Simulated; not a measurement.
Reactions of FH3Si, SMILES `F[SiH3]`.

Isolated molecules relaxed with PBE0-D4/def2-TZVP; ΔE leaves out vibrations. CCSD(T)/CBS adds triple-zeta CCSD(T) − MP2 to the extrapolated MP2 energy (def2 sets, frozen cores). Small cases extrapolate CCSD(T) itself. Functionals use def2-TZVPP. Open shells (•) are unrestricted, without spin–orbit coupling. Bonds to Ga, Se are less sure, by a few kJ/mol each and by 10 to 20 or more in all where they break to atoms, as the def2 sets lack core-valence functions. Scalar relativity is left out up to krypton. One conformer a species, not always the lowest.

```
                                                          reaction  PBE-D4 (kcal/mol)  MP2/CBS(def2) (kcal/mol)  CCSD(T)/CBS(def2) (kcal/mol)
`F[SiH3]` + `[OH][Ga]([OH])[OH]` → `[OH][Ga]([OH])[O][SiH3]` + H–F                7.5                       6.2                           6.4
                           `F[SiH3]` + `[CH3]`• → `F[SiH2]`• + CH₄              -18.0                     -14.8                         -13.0
                                  `F[SiH3]` + H• → `F[SiH2]`• + H₂              -12.3                      -7.8                         -10.1
                 `F[SiH3]` + `NC(N)(F)F` → `NC(F)(F)N[SiH3]` + H–F               18.5                      18.8                          19.3
           `F[SiH3]` + `O=C([SiH3])S` → `O=C([SiH3])S[SiH3]` + H–F               13.2                      14.2                          15.1
                        `F[SiH3]` + `C[SeH]` → `C[Se][SiH3]` + H–F               12.9                      14.3                          15.3
        `F[SiH3]` + `[NH2][AlH][OH]` → `[OH][AlH][NH][SiH3]` + H–F               16.7                      17.2                          17.4
               `F[SiH3]` + `N1[SiH2]P1` → `[SiH3]N1[SiH2]P1` + H–F               12.3                      11.4                          12.4
```

Largest T1 diagnostic: 0.017, for `O=C([SiH3])S`.

Extrapolated directly: `F[SiH3]` + `[CH3]`• → `F[SiH2]`• + CH₄; `F[SiH3]` + H• → `F[SiH2]`• + H₂.

Wall times of runs on species here (2 to 12 atoms): PBE-D4/def2-TZVPP single point (18 runs), 0.1 to 7.5 s each on 2 to 4 threads; PBE0-D4/def2-TZVPP single point (18 runs), 0.05 to 9.6 s each on 2 to 4 threads; CCSD(T)/def2-TZVPP single point (18 runs), 0.1 s to 7.5 min each on 2 to 4 threads, plus one NVIDIA H100 GPU for 2 of the runs; PBE0-D4/def2-TZVP vibrational analysis (15 runs), 0.15 s to 4 min each on 2 threads. They ran on various AMD EPYC, Arm Neoverse and Intel Xeon processors (where recorded). Some hosts and some GPUs were shared, and the program was a development build.
